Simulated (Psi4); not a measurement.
Psi4 was given this input:
```
memory 2 GB

molecule mol {
0 1
O     1.581176   -0.848217    0.389000
C     0.943471    0.232157   -0.010556
O     1.424852    1.275906   -0.320080
C    -0.590699   -0.048204   -0.025323
F    -1.028069   -0.384854    1.192194
F    -1.276336    1.018490   -0.423723
F    -0.885622   -1.056682   -0.851740
H     2.545399   -0.717810    0.413335
}

set {
  basis sto-3g
  reference rks
}

energy('svwn')
print_variables()
```

### Question
What does this run give for the dipole moment, total energy, nuclear repulsion energy, number of basis functions?

### Answer

dipole moment: 1.75 D
total energy: -516.7724 Eh
nuclear repulsion energy: 336.7503 Eh
number of basis functions: 36
